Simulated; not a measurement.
Reactions of C2H9AlSi, SMILES `C[CH2][AlH][SiH3]`.

Computed with an electronic-structure code on PBE0-D4/def2-TZVP structures; ΔE is electronic, products minus reactants. CCSD(T)/CBS adds triple-zeta CCSD(T) − MP2 to the extrapolated MP2 energy (def2 sets, frozen cores). This one scheme is used for every species. Double bonds are as drawn, so ΔE can hold a change between cis and trans. DFT in def2-TZVPP. B3LYP here is the variant with VWN-RPA as its local correlation; programs differ in this. Elements past krypton have def2 core potentials. For Br, In, Se outer-core shells are correlated without core-valence functions, which leaves a few kJ/mol of doubt a bond. Scalar relativity is left out up to krypton. One conformer a species, not always the lowest. Close contacts that the SMILES don't draw, and that count in the energies: N···B 1.76 Å in `B/C=[N]\[AlH][SiH3]`.

```json
{"reaction": "`C[CH2][AlH][SiH3]` + `FC(F)(F)[SeH]` → `C[CH2][AlH][SeH]` + `FC(F)(F)[SiH3]`", "B3LYP-D4 (kJ/mol)": "-158", "CCSD(T)/CBS(def2) (kJ/mol)": "-164"}
{"reaction": "`C[CH2][AlH][SiH3]` + `[AlH2][O]C[SiH3]` → `[SiH3]C[O][AlH][SiH3]` + `C[CH2][AlH2]`", "B3LYP-D4 (kJ/mol)": "0", "CCSD(T)/CBS(def2) (kJ/mol)": "1"}
{"reaction": "`C[CH2][AlH][SiH3]` + H₂ → `[AlH2][SiH3]` + `CC`", "B3LYP-D4 (kJ/mol)": "-33", "CCSD(T)/CBS(def2) (kJ/mol)": "-31"}
{"reaction": "`C[CH2][AlH][SiH3]` + `OBCl` → `[SiH3]OBCl` + `C[CH2][AlH2]`", "B3LYP-D4 (kJ/mol)": "-77", "CCSD(T)/CBS(def2) (kJ/mol)": "-76"}
{"reaction": "`C[CH2][AlH][SiH3]` + `B/C=N/CN` → `B/C=[N]\\[AlH][SiH3]` + `CCCN`", "B3LYP-D4 (kJ/mol)": "-119", "CCSD(T)/CBS(def2) (kJ/mol)": "-134"}
{"reaction": "`C[CH2][AlH][SiH3]` + `C=N` → `C=[N][AlH][CH2]C` + SiH₄", "B3LYP-D4 (kJ/mol)": "-83", "CCSD(T)/CBS(def2) (kJ/mol)": "-74"}
{"reaction": "`C[CH2][AlH][SiH3]` + `COB(O)Br` → `OB(Br)O[SiH3]` + `C[CH2][AlH][CH3]`", "B3LYP-D4 (kJ/mol)": "-174", "CCSD(T)/CBS(def2) (kJ/mol)": "-180"}
{"reaction": "`C[CH2][AlH][SiH3]` + `[NH2][In]([OH])[SH]` → `[NH2][In]([SH])[O][SiH3]` + `C[CH2][AlH2]`", "B3LYP-D4 (kJ/mol)": "-98", "CCSD(T)/CBS(def2) (kJ/mol)": "-99"}
{"reaction": "`C[CH2][AlH][SiH3]` + `C#C[SiH2]N` → `C#C[SiH2][AlH][SiH3]` + `CCN`", "B3LYP-D4 (kJ/mol)": "91", "CCSD(T)/CBS(def2) (kJ/mol)": "91"}
{"reaction": "`C[CH2][AlH][SiH3]` + PH₃ → `[SiH3][AlH][PH2]` + `CC`", "B3LYP-D4 (kJ/mol)": "-66", "CCSD(T)/CBS(def2) (kJ/mol)": "-68"}
```

Largest T1 diagnostic: 0.016, for `B/C=[N]\[AlH][SiH3]`.

Wall-clock times of runs on species here (2 to 14 atoms): PBE0-D4/def2-TZVPP single point (28 runs), 0.05 to 15 s each on 2 to 4 threads; B3LYP-D4/def2-TZVPP single point (28 runs), 0.1 to 21 s each on 2 to 4 threads; PBE0-D4/def2-TZVP relaxation (28 runs), 0.15 s to 3.1 min each on 2 to 4 threads, plus one NVIDIA H100 GPU for 2 of the runs; CCSD(T)/def2-TZVPP single point (28 runs), 0.1 s to 18 min each on 2 to 4 threads, plus one NVIDIA H100 GPU for 3 of the runs; PBE0-D4/def2-TZVP vibrational analysis (22 runs), 0.15 s to 3.6 min each on 2 to 4 threads, plus one NVIDIA H100 GPU for one of the runs. They ran on various AMD EPYC, Arm Neoverse and Intel Xeon processors (where recorded). Some hosts and some GPUs were shared with other jobs. The program was a development build.
